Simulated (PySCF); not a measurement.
Input of a run (PBE0-D3(BJ)/def2-SVP geometry optimisation, gas phase (PySCF 2.14.0)), started from GFN2-xTB:
```
{"job": {"xc": "PBE0", "basis": "def2-SVP", "d3": "d3bj", "grid": 1, "shake": 0.01, "kind": "geom"}, "charge": 0, "multiplicity": 1}
C     -1.964540     0.192620     0.240880
C     -0.783040    -0.189910     0.576190
C      0.272630    -0.549110    -0.418440
C      1.573500     0.287790    -0.181880
F      2.521720    -0.049020    -1.043430
F      2.039950     0.135380     1.052610
F      1.330020     1.595830    -0.339170
H     -2.710560     0.474050     0.969910
H     -2.286860     0.315680    -0.774630
H     -0.492910    -0.273290     1.627270
H      0.574070    -1.598130    -0.291090
H     -0.034300    -0.370150    -1.427240
```

Output (energies in Eh, forces in Eh/bohr):
```
step   0  E = -454.14748742  max force = 0.053507
step   1  E = -454.15304279  max force = 0.006348
step   2  E = -454.15334016  max force = 0.002788
step   3  E = -454.15340455  max force = 0.001784
step   4  E = -454.15341507  max force = 0.001766
step   5  E = -454.15345051  max force = 0.000478
step   6  E = -454.15346408  max force = 0.000540
step   7  E = -454.15348212  max force = 0.000593
step   8  E = -454.15348759  max force = 0.000336
optimisation converged
```

Task: Summarise the run.

Result: The energy falls by 0.163 eV over 9 energy and gradient evaluations, the largest force component goes from 0.0535 to 3.4e-04 Eh/bohr, and the atoms move by 0.038 Å rms after alignment. The bond that changes most is C3–C4 (allylic carbon to CF3 carbon), which shortens by 0.055 Å. Bonds longer at the end by more than 0.005 Å: 6 of 11; shorter: 2. Among the angles that change most is H8–C1–H9, from 113.7° to 117.2°. The energy never rose by more than 1e-6 Eh on the way. The first step brought 93 % of the lowering.

Task: What are the final bond lengths?

Result: C1=C2 1.332 Å, C2–C3 1.495 Å, C3–C4 1.509 Å, C4–F5 1.336 Å, C4–F6 1.339 Å, C4–F7 1.334 Å, C1–H8 1.093 Å, C1–H9 1.095 Å, C2–H10 1.096 Å, C3–H11 1.103 Å, C3–H12 1.100 Å. Numbering counts from 1 in the input's order; the species is `C=CCC(F)(F)F`.

The run used 123 basis functions and 60 SCF cycles in all.

Stationary, but not proved a minimum. The numbers are those of one conformer.

The values belong to the conformer `[CH2:1]=[CH:2][CH2:3][C:4]([F:5])([F:6])[F:7]`: C1–C2–C3–C4 124°, C2–C3–C4–F5 180°.

Timing: the PBE0-D3(BJ)/def2-SVP geometry optimisation behind this (12 atoms in its input) needed 44 s of wall time on one thread of Arm Neoverse V2, with a peak memory of 0.52 GiB. The host was shared with other jobs.
